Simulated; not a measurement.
Mulliken charges of CH₅NOSi₂, SMILES `[SiH3]OC1=N[SiH2]1` from PBE/def2-TZVPP (PBE0-D4/def2-TZVP geometry).

| atom | x (Å) | y (Å) | z (Å) | charge (e) |
| --- | --- | --- | --- | --- |
| Si1 | -1.241 | -1.582 | -0.284 | 0.328 |
| O2 | 0.166 | -0.999 | 0.462 | -0.252 |
| C3 | 0.526 | 0.251 | 0.260 | 0.156 |
| N4 | -0.022 | 1.170 | -0.440 | -0.268 |
| Si5 | 1.463 | 1.753 | 0.360 | 0.261 |
| H6 | -2.420 | -0.819 | 0.182 | -0.038 |
| H7 | -1.106 | -1.511 | -1.756 | -0.038 |
| H8 | -1.304 | -2.987 | 0.175 | -0.046 |
| H9 | 1.347 | 2.686 | 1.501 | -0.051 |
| H10 | 2.674 | 1.988 | -0.456 | -0.051 |

Task: By hand: the dipole of these point charges (1 e Å = 4.8032 D).

Result: Σ q r = (0.010, -0.096, 0.041) e Å, of length 0.105 e Å = 0.50 D.

Task: How does the dipole of the full density compare? (Estimate.)

Result: Computed: (0.124, -0.042, 0.100) e Å, 0.79 D; the point charges give 0.63 times that, at 57° from its direction.

Point charges leave out the atoms' own dipoles, such as those of lone pairs, and Mulliken's split depends on the basis, so the two needn't agree.

Wall times of runs on this molecule (10 atoms): PBE0-D4/def2-TZVPP single point, 4.2 s; PBE0-D4/def2-TZVP relaxation, 38 s. They ran on 4 threads of Arm Neoverse V1. The hosts were shared with other jobs. The program was a development build.
